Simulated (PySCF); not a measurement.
Predicted microwave data (PBE0/def2-SVPD in PySCF (dipole) on a GFN2-xTB geometry, gas phase) for one isomer of C5H7NOSi:

| Property | Result |
| --- | --- |
| Rotational constants | A = 4514, B = 1033, C = 896.0 MHz |
| Dipole components | \|μa\| = 1.21 D, \|μb\| = 0.66 D, \|μc\| = 0.82 D |
| Inertial defect | -37.05 u·Å² |
| κ | -0.92 |

Problem. Which candidate fits, each taken in the one conformer that was computed?
A. `[SiH3:1][O:2][c:3]1[cH:4][cH:5][cH:6][cH:7][n:8]1` with Si1–O2–C3–C4 180°
B. `[OH:1][SiH2:2][c:3]1[cH:4][cH:5][n:6][cH:7][cH:8]1` with H–O1–Si2–C3 -57°, O1–Si2–C3–C4 -55°
C. `[O:1]=[CH:2][NH:3][C:4]1=[CH:5][SiH2:6][CH:7]=[CH:8]1` with O1–C2–N3–C4 0°, C2–N3–C4–C5 0°

Solution. B. It is O[SiH2]c1ccncc1, a near-prolate asymmetric top, point group C1. The candidates at the same level (rigid rotor, commonest isotopes):

```
            SMILES  A (MHz)  B (MHz)  C (MHz)  μa (D)  μb (D)  μc (D)  Δ (u·Å²)  point group                        rotor
O=CNC1=C[SiH2]C=C1     4103     1094    872.9    0.84    3.67    0.00     -5.97           Cs               asymmetric top
   [SiH3]Oc1ccccn1     4979     1141    938.5    1.57    0.24    0.00     -5.85           Cs               asymmetric top
   O[SiH2]c1ccncc1     4514     1033    896.0    1.21    0.66    0.82    -37.05           C1  near-prolate asymmetric top
```

`O=CNC1=C[SiH2]C=C1` has A 9 % too low; `[SiH3]Oc1ccccn1` has B 10 % too high. No structure here is proved a minimum.

Timing: 3 timed runs behind this (TDDFT PBE0/def2-SVPD; inputs of 15 atoms) needed 47 to 90 s of wall time each, on one thread of Arm Neoverse N1 or Arm Neoverse V1 (where recorded). Some hosts were shared, so the times are rough.
